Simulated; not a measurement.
Values are calculated unless marked as measured or tabulated.
Yb V, 66 electrons, occupied as [Xe] 4f12.

Code: a radial shooting solver on a logarithmic mesh with Libxc functionals. Model: Dirac Kohn-Sham, LDA (Slater exchange, Perdew-Zunger correlation), spin-unpolarised, spherical densities, finite nucleus; open shells are shared between the two j in proportion to 2j + 1; Fermi nuclear charge, rms radius 5.3108 fm.

Energy parts (hartree):
| part | energy |
|---|---|
| total | -14062.2321 |
| kinetic | 15614.7088 |
| electron-nucleus | -34792.2423 |
| Hartree | 5399.2027 |
| exchange-correlation | -283.9014 |

Orbitals (lengths in bohr, moments of r in powers of bohr; r(90%) holds 90 % of the orbital's charge):
orbital     occ.  eigenvalue (hartree)  r(90%)      <r^2>  small-component weight
1s1/2          2             -2247.279  0.0357  0.0005308                6.89e-02
2s1/2          2             -382.3054   0.129   0.008163                1.55e-02
2p1/2          2             -364.9248   0.114   0.005864                1.55e-02
2p3/2          4             -326.4961   0.124   0.007077                1.42e-02
3s1/2          2             -87.80081   0.318    0.05371                5.01e-03
3p1/2          2             -80.10023   0.310    0.04952                4.96e-03
3p3/2          4             -71.94807   0.330    0.05628                4.58e-03
3d3/2          4             -58.77002   0.302    0.04406                4.46e-03
3d5/2          6             -56.98771   0.307    0.04593                4.36e-03
4s1/2          2             -18.92438   0.701     0.2683                1.63e-03
4p1/2          2             -15.80446   0.720     0.2787                1.55e-03
4p3/2          4             -13.93991   0.767     0.3159                1.40e-03
4d3/2          4              -8.78887   0.827     0.3515                1.22e-03
4d5/2          6              -8.44724   0.844     0.3659                1.18e-03
5s1/2          2              -3.80913    1.67      1.517                3.58e-04
5p1/2          2              -2.90641    1.86      1.848                2.94e-04
5p3/2          4              -2.63667    1.99      2.116                2.59e-04
4f5/2    5.14286              -2.14140    1.16     0.6079                7.78e-04
4f7/2    6.85714              -2.08699    1.18     0.6276                7.61e-04

The highest occupied level is 4f7/2 at -56.790 eV. Summed over all electrons, <r^2> = 29.52 bohr^2, which gives a Langevin (diamagnetic) susceptibility term of -23.4 x 10^-6 cm^3/mol.

Cost: the calculation behind this needed 0.19 s (wall time) on one thread (processor not recorded).
